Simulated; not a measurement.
Input (PBE0/def2-TZVP):

Input:
```yaml
crystal:
  periodic: [false, false, false]
  atoms:
    - {symbol: O, position_ang: [-0.05243509, 0.00677906, -1.03625493]}
    - {symbol: S, position_ang: [-0.02593212, -0.01703994, 0.60328941]}
    - {symbol: H, position_ang: [0.83439461, 0.21840646, -1.36259117]}
basis:
  gaussian:
    orbitals: def2-TZVP
hamiltonian:
  xc: {name: PBE0}
magnetization: {spin_polarized: true, initial_magnetization: 1}
relax: {f_tol: 0.003, max_steps: 100}
```

Output:

```
Functional definition: PBE0
integrals: 0.01 GiB planned
466 factors; their error is unknown
mean field: 0.19 GiB planned
mean field evaluation 1: about -12889.8392 eV, gradient 2.8e1 eV
mean field evaluation 2: about -12881.4512 eV, gradient 5.4e1 eV
mean field evaluation 4: about -12892.3345 eV, gradient 1.1e0 eV
mean field evaluation 8: about -12892.3687 eV, gradient 4.5e-2 eV
mean field evaluation 16: about -12892.3687 eV, gradient 4.0e-5 eV
mean field -12892.36874369 eV, -473.7858125692 hartree, gradient 2.5e-5 eV, S^2 0.755153; 1 other end points of the search recorded, 0 dependent functions left out
the calculation of the forces begins
reference -12892.36876121 eV, -473.7858132132 hartree; 13, 12 occupied and 61, 62 virtual orbitals, 466 factors
relax step   1: F+E_penalty+E_count = -12892.36874369 eV  Δ(F+E_penalty+E_count) = +0.000e0 eV  max|allowed force component| = 4.891e-1 eV/Å  Δτ_max = 0.0000 Å  (49 SCF iters, accepted)
these checks for a lower state are left out or cut short: starts, cluster_reference, orbital_swaps, neighbouring_geometries, increment
integrals: 0.01 GiB planned
466 factors; their error is unknown
mean field: 0.19 GiB planned
mean field evaluation 32: about -12892.3716 eV, gradient 9.8e-6 eV
mean field -12892.37158479 eV, -473.7859169777 hartree, gradient 9.8e-6 eV, S^2 0.755153; 0 other end points of the search recorded, 0 dependent functions left out
the calculation of the forces begins
reference -12892.37160228 eV, -473.7859176203 hartree; 13, 12 occupied and 61, 62 virtual orbitals, 466 factors
relax step   2: F+E_penalty+E_count = -12892.37158479 eV  Δ(F+E_penalty+E_count) = -2.841e-3 eV  max|allowed force component| = 2.778e-1 eV/Å  Δτ_max = 0.0059 Å  (39 SCF iters, accepted)
these checks for a lower state are left out or cut short: starts, cluster_reference, orbital_swaps, neighbouring_geometries, increment
integrals: 0.01 GiB planned
466 factors; their error is unknown
mean field: 0.19 GiB planned
mean field -12892.37277576 eV, -473.7859607452 hartree, gradient 9.9e-6 eV, S^2 0.755153; 0 other end points of the search recorded, 0 dependent functions left out
the calculation of the forces begins
reference -12892.37279322 eV, -473.7859613868 hartree; 13, 12 occupied and 61, 62 virtual orbitals, 466 factors
relax step   3: F+E_penalty+E_count = -12892.37277576 eV  Δ(F+E_penalty+E_count) = -1.191e-3 eV  max|allowed force component| = 2.049e-2 eV/Å  Δτ_max = 0.0062 Å  (39 SCF iters, accepted)
these checks for a lower state are left out or cut short: starts, cluster_reference, orbital_swaps, neighbouring_geometries, increment
integrals: 0.01 GiB planned
466 factors; their error is unknown
mean field: 0.19 GiB planned
mean field -12892.37279835 eV, -473.7859615752 hartree, gradient 1.3e-5 eV, S^2 0.755153; 0 other end points of the search recorded, 0 dependent functions left out
the calculation of the forces begins
reference -12892.37281581 eV, -473.7859622169 hartree; 13, 12 occupied and 61, 62 virtual orbitals, 466 factors
relax step   4: F+E_penalty+E_count = -12892.37279835 eV  Δ(F+E_penalty+E_count) = -2.259e-5 eV  max|allowed force component| = 1.294e-2 eV/Å  Δτ_max = 0.0006 Å  (30 SCF iters, accepted)
these checks for a lower state are left out or cut short: starts, cluster_reference, orbital_swaps, neighbouring_geometries, increment
integrals: 0.01 GiB planned
466 factors; their error is unknown
mean field: 0.19 GiB planned
mean field -12892.37281175 eV, -473.7859620677 hartree, gradient 2.6e-5 eV, S^2 0.755152; 0 other end points of the search recorded, 0 dependent functions left out
the calculation of the forces begins
reference -12892.37282922 eV, -473.7859627095 hartree; 13, 12 occupied and 61, 62 virtual orbitals, 466 factors
relax step   5: F+E_penalty+E_count = -12892.37281175 eV  Δ(F+E_penalty+E_count) = -1.340e-5 eV  max|allowed force component| = 2.465e-4 eV/Å  Δτ_max = 0.0010 Å  (29 SCF iters, accepted)
integrals: 0.01 GiB planned
466 factors; their error is unknown
mean field: 0.19 GiB planned
mean field evaluation 64: about -12892.3728 eV, gradient 4.2e-2 eV
mean field -12892.37281175 eV, -473.7859620677 hartree, gradient 2.6e-5 eV, S^2 0.755152; 2 other end points of the search recorded, 0 dependent functions left out
the calculation of the forces begins
reference -12892.37282922 eV, -473.7859627095 hartree; 13, 12 occupied and 61, 62 virtual orbitals, 466 factors
Total energy: -12892.37282922 eV, -473.7859627095 hartree
Atom 0 at    -0.052843     0.006607    -1.032007 Å, force     0.000247     0.000059    -0.000104 eV/Å
Atom 1 at    -0.023019    -0.016165     0.592387 Å, force    -0.000008    -0.000003     0.000036 eV/Å
Atom 2 at     0.831890     0.217704    -1.355937 Å, force    -0.000238    -0.000056     0.000068 eV/Å
Dipole moment:     0.324340     0.078169    -0.161510 e Å
```
